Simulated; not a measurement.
`[F][GeH]([Cl])[GeH3]` + `C=N` → `C=[N][GeH]([F])[Cl]` + GeH₄ at 600 K and 1 bar (cleavage of the Ge–Ge bond).

Gas-phase electronic energies from the program, PBE0-D4/def2-TZVP geometries. CBS: MP2 limit from def2 TZ/QZ plus the TZ coupled-cluster correction, frozen cores. This one scheme is used for every species. For Ge outer-core shells are correlated without core-valence functions, which leaves a few kJ/mol of doubt a bond. Scalar relativity is left out up to krypton. One conformer a species, not always the lowest.

| species | CCSD(T)/CBS energy (Eh) | H − E (kJ/mol) | S (J/(mol·K)) |
| --- | --- | --- | --- |
| `[F][GeH]([Cl])[GeH3]` | -4714.27861 | 152.3 | 459.8 |
| `C=N` | -94.52360 | 129.6 | 259.4 |
| `C=[N][GeH]([F])[Cl]` | -2730.30204 | 167.2 | 428.4 |
| GeH₄ | -2078.49493 | 105.8 | 256.4 |

H − E and S are ideal-gas, rigid-rotor, harmonic terms from PBE0-D4/def2-TZVP, for one conformer and one mirror image of each species. 1 Eh = 2625.50 kJ/mol, R = 8.31446 J/(mol·K).

Q: By hand: ΔE, ΔH, ΔS and ΔG.

A: ΔE = (-2730.30204) + (-2078.49493) − (-4714.27861) − (-94.52360) = 0.00524 Eh = 13.8 kJ/mol. Δ(H − E) = 167.2 + 105.8 − 152.3 − 129.6 = -8.9, so ΔH = 4.9 kJ/mol. ΔS = 428.4 + 256.4 − 459.8 − 259.4 = -34.4 J/(mol·K). ΔG = 4.9 − 600 × (-34.4)/1000 = 25.5 kJ/mol.

Q: By hand: the equilibrium constant, and the temperature at which ΔG would vanish if ΔH and ΔS stayed fixed.

A: log₁₀ K = −ΔG/(RT ln 10) = -2.2. ΔH and −TΔS have one sign here, so there is no such temperature. One of them is within its doubt of zero, so this could turn.

TΔS isn't small against ΔH here. A doubt of 5 kJ/mol in ΔE shifts log₁₀ K by 0.4 here. Other conformers and mirror images would add mixing entropy, several J/(mol·K) or more a flexible species. These are equilibria of isolated gas molecules and say nothing of rates. Largest T1 diagnostic: 0.012 (customary marks: 0.02 for closed shells, 0.045 for open ones).

Wall-clock times of runs on species here (5 to 8 atoms): PBE0-D4/def2-TZVP relaxation (4 runs), 2.5 to 28 s each; PBE0-D4/def2-TZVP vibrational analysis (4 runs), 11 s to 2.6 min each. They ran on 2 to 4 threads of Intel Xeon 6975P-C (where recorded). Some hosts were shared with other jobs. The program was a development build.
